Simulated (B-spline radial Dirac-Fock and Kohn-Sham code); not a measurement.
**X-ray scattering factor of Yb**

System: the Yb atom, configuration 1s2 2s2 2p6 3s2 3p6 3d10 4s2 4p6 4d10 4f12 5s2 5p6 5d2 6s2 (an excited configuration).

Method: relativistic Hartree-Fock (Dirac-Fock) wave functions, averaged over the configuration. Computed with a radial finite-basis atomic code. f₀ is the Fourier transform of the spherical electron density, S the Waller-Hartree incoherent function, and s = sin θ/λ.

```
s (Å⁻¹)      f₀       S
      0  70.000   0.000
   0.05  68.681   1.791
    0.1  65.642   4.758
   0.15  62.168   7.403
    0.2  58.696   9.981
   0.25  55.268  12.457
    0.3  51.922  14.781
   0.35  48.723  16.980
    0.4  45.725  19.063
   0.45  42.952  21.013
    0.5  40.402  22.814
    0.6  35.899  26.004
    0.7  32.053  28.791
    0.8  28.745  31.324
    0.9  25.914  33.663
      1  23.524  35.837
    1.1  21.538  37.871
    1.2  19.906  39.785
    1.4  17.470  43.278
    1.6  15.738  46.296
    1.8  14.341  48.821
      2  13.072  50.906
    2.5  10.138  54.766
      3   7.801  57.505
    3.5   6.270  59.609
      4   5.363  61.279
      5   4.359  63.733
      6   3.579  65.398
```

f₀ starts at the number of electrons, 70, and has fallen to half at s ≈ 0.62 Å⁻¹. The sum of ⟨r²⟩ over the electrons is 77.44 bohr². It fixes the forward electron scattering factor, f_e(0) = (a₀/3)Σ⟨r²⟩ = 13.659 Å.
